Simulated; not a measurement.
Reactions of `O=CBO[SiH3]`.

Program: an electronic-structure code. Geometries: PBE0-D4/def2-TZVP. ΔE: electronic, gas phase. CCSD(T)/CBS is the MP2 limit (def2-TZVPP, def2-QZVPP) plus CCSD(T) − MP2 in def2-TZVPP, frozen cores. This one scheme is used for every species. DFT in def2-TZVPP. Elements past krypton have def2 core potentials. For Ge, Sb outer-core shells are correlated without core-valence functions, which leaves a few kJ/mol of doubt a bond. Scalar relativity is left out up to krypton. One conformer a species, not always the lowest.

| reaction | PBE-D4 (kcal/mol) | B2PLYP (kcal/mol) | CCSD(T)/CBS(def2) (kcal/mol) |
| --- | --- | --- | --- |
| `O=CBO[SiH3]` + `CB(C)O` → `CB(C)OC=O` + `BO[SiH3]` | -1.2 | -1.8 | 0.1 |
| `O=CBO[SiH3]` + ethane → `CCBO[SiH3]` + `C=O` | 0.9 | 0.5 | 0.5 |
| `O=CBO[SiH3]` + `[OH][AlH][O]CF` → `FCOBO[SiH3]` + `O=[CH][AlH][OH]` | 5.5 | 6.5 | 7.0 |
| `O=CBO[SiH3]` + `N[C](O)(F)[GeH3]` → `O=C[BH][GeH3]` + `NC(O)(F)O[SiH3]` | 25.6 | 29.8 | 29.9 |
| `O=CBO[SiH3]` + `[NH2][SbH2]` → `O=C[NH][SbH2]` + `BO[SiH3]` | -17.4 | -16.3 | -14.1 |
| `O=CBO[SiH3]` + H₂S → `[SiH3]OBS` + `C=O` | -18.4 | -17.9 | -17.3 |

Largest T1 diagnostic: 0.018, for `O=C[BH][GeH3]`.

Wall times of runs on species here (3 to 14 atoms): PBE-D4/def2-TZVPP single point (17 runs), 0.2 to 4.5 s each; PBE0-D4/def2-TZVP vibrational analysis (15 runs), 2.9 s to 4 min each. They ran on 2 to 4 threads of various Arm Neoverse and Intel Xeon processors (where recorded). Some hosts were shared, so the times are rough. The program was a development build.
